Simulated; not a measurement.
`CB(Cl)Br` and `C[B](Cl)[InH2]` differ in one atom or group.

PBE0-D4/def2-TZVP geometries, multiplicity 1.

Elements past krypton have def2 core potentials. Scalar relativity is left out up to krypton.

```json
{"property": "HOMO–LUMO gap (PBE0/def2-TZVPP) / eV", "`CB(Cl)Br`": "6.99"}
{"property": "HOMO–LUMO gap (PBE/def2-TZVPP) / eV", "`CB(Cl)Br`": "4.75"}
{"property": "HOMO energy (PBE/def2-TZVPP) / eV", "`CB(Cl)Br`": "-7.07"}
{"property": "HOMO energy (B3LYP/def2-TZVPP) / eV", "`CB(Cl)Br`": "-8.11"}
{"property": "size of the dipole moment (PBE/def2-TZVPP) / D", "`CB(Cl)Br`": "1.35"}
{"property": "size of the dipole moment (ωB97M-V/def2-TZVPP) / D", "`CB(Cl)Br`": "1.44"}
```

Q: Give the same properties after the change, and the shifts. (An estimate is asked.)

A: The calculation gave: 
| property | `C[B](Cl)[InH2]` | shift |
| --- | --- | --- |
| HOMO–LUMO gap (PBE0/def2-TZVPP) / eV | 5.20 | -1.79 |
| HOMO–LUMO gap (PBE/def2-TZVPP) / eV | 3.37 | -1.38 |
| HOMO energy (PBE/def2-TZVPP) / eV | -5.85 | 1.22 |
| HOMO energy (B3LYP/def2-TZVPP) / eV | -6.78 | 1.33 |
| size of the dipole moment (PBE/def2-TZVPP) / D | 1.56 | 0.21 |
| size of the dipole moment (ωB97M-V/def2-TZVPP) / D | 1.56 | 0.12 |

With PBE0 the HOMO rises by 1.43 eV and the LUMO falls by 0.36 eV, so the gap narrows by about 1.79 eV. PBE moves the HOMO by 1.22 eV and ωB97M-V by 1.58 eV. Dipoles are sizes alone; their direction can turn.

B3LYP here is the variant with VWN-RPA as its local correlation; programs differ in this.

Spin–orbit coupling is left out; it splits and shifts lone-pair levels of the heavy atoms by tenths of an eV.

Positive LUMOs are unbound, so they and the gaps depend on the basis.

Wall-clock times of runs on species here (7 to 9 atoms): PBE0-D4/def2-TZVPP single point (2 runs), 3.6 to 4.9 s each on 2 threads; PBE0-D4/def2-TZVP vibrational analysis (2 runs), 66 s to 3.1 min each on 2 threads, plus one NVIDIA H100 GPU for one of the runs. The processor was AMD EPYC 7R13 (where recorded). Some hosts and some GPUs were shared with other jobs. The program was a development build.
